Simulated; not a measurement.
One change: `C[S][Ti]([S]C)([S]C)[S]C` becomes `C[S][Hf]([S]C)([S]C)[S]C`.

PBE0-D4/def2-TZVP geometries, multiplicity 1. Each molecule was computed in one conformer, which needn't be the lowest.

Elements past krypton have def2 core potentials. Scalar relativity is left out up to krypton.

| property | `C[S][Ti]([S]C)([S]C)[S]C` |
| --- | --- |
| LUMO energy (ωB97M-V/def2-TZVPP) / eV | -0.54 |
| HOMO energy (PBE/def2-TZVPP) / eV | -5.86 |
| HOMO–LUMO gap (PBE/def2-TZVPP) / eV | 2.44 |
| HOMO energy (B3LYP/def2-TZVPP) / eV | -6.74 |
| HOMO energy (ωB97M-V/def2-TZVPP) / eV | -9.06 |
| HOMO–LUMO gap (B3LYP/def2-TZVPP) / eV | 3.97 |

**Question.** What does the change do to each property? (Estimate.)

**Answer.** The calculation gave: 
| property | `C[S][Hf]([S]C)([S]C)[S]C` | shift |
| --- | --- | --- |
| LUMO energy (ωB97M-V/def2-TZVPP) / eV | 0.11 | 0.65 |
| HOMO energy (PBE/def2-TZVPP) / eV | -5.68 | 0.18 |
| HOMO–LUMO gap (PBE/def2-TZVPP) / eV | 3.14 | 0.70 |
| HOMO energy (B3LYP/def2-TZVPP) / eV | -6.59 | 0.15 |
| HOMO energy (ωB97M-V/def2-TZVPP) / eV | -8.95 | 0.11 |
| HOMO–LUMO gap (B3LYP/def2-TZVPP) / eV | 4.64 | 0.67 |

With PBE0 the HOMO rises by 0.13 eV and the LUMO rises by 0.82 eV, so the gap widens by about 0.69 eV. PBE moves the HOMO by 0.18 eV and ωB97M-V by 0.11 eV.

B3LYP here is the variant with VWN-RPA as its local correlation; programs differ in this.

Positive LUMOs are unbound, so they and the gaps depend on the basis.

Wall times of runs on species here (21 atoms): PBE0-D4/def2-TZVPP single point (2 runs), 2.4 to 4.7 s each; B97M-V/def2-TZVPP single point (2 runs), 4.3 to 6 s each; wB97M-V/def2-TZVPP single point (2 runs), 5.5 to 6 s each; PBE0-D4/def2-TZVP relaxation (2 runs), 25 s to 1.8 min each. They ran on one NVIDIA H100 GPU, with 4 threads of AMD EPYC 7R13. The hosts and some GPUs were shared, and the program was a development build.
